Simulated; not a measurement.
Correlation energies from several functionals, in hartree. Species: Pm15+ [Kr] 4d10; Pm49+ [Ne] 3s2; Be3+ 1s1; Og [Rn] 5f14 6d10 7s2 7p6; N [He] 2s2 2p3. Calculated with a radial shooting solver on a logarithmic mesh with Libxc functionals: non-relativistic Kohn-Sham, exchange-only PBE, spin-polarised, spherical densities, point nucleus. Every spin shell is full or empty, so the densities are truly spherical. Functionals are evaluated on that one density, not self-consistently.

| functional | Pm15+ | Pm49+ | Be3+ | Og | N |
|---|---|---|---|---|---|
| PW92 | -5.0216 | -1.5647 | -0.037691 | -12.883 | -0.42535 |
| VWN5 | -5.0427 | -1.5695 | -0.037623 | -12.931 | -0.42776 |
| PZ | -5.0255 | -1.5705 | -0.037851 | -12.904 | -0.41980 |
| Chachiyo | -4.9699 | -1.5559 | -0.037293 | -12.758 | -0.41174 |
| PBE | -2.7276 | -0.50794 | -0.0061783 | -7.8542 | -0.17732 |
| PBEsol | -3.0795 | -0.61549 | -0.0086399 | -8.7193 | -0.21347 |
| LYP | -2.5133 | -0.61263 | 0 | -6.5790 | -0.19201 |
| P86 | -3.1333 | -0.92070 | 0.0048336 | -8.7810 | -0.19474 |
| PW91 | -2.9737 | -0.63626 | -0.0080254 | -8.3862 | -0.19564 |
| AM05 | -4.6988 | -1.4144 | -0.032903 | -12.232 | -0.37898 |
| OP (B88) | -2.4931 | -0.60619 | 0 | -6.4952 | -0.19251 |
| revTPSS | -2.7516 | -0.51964 | 0 | -7.9033 | -0.19064 |
| SCAN | -2.6841 | -0.53138 | 0 | -7.9046 | -0.17997 |
| B95 | -3.4866 | -0.85875 | 0 | -9.8508 | -0.18971 |
| Tao-Mo | -2.6448 | -0.47097 | 0 | -7.7178 | -0.15112 |

Timing: 5 timed runs behind this needed 0.04 to 0.28 s of wall time each (median 0.08 s), on one thread (processor not recorded).
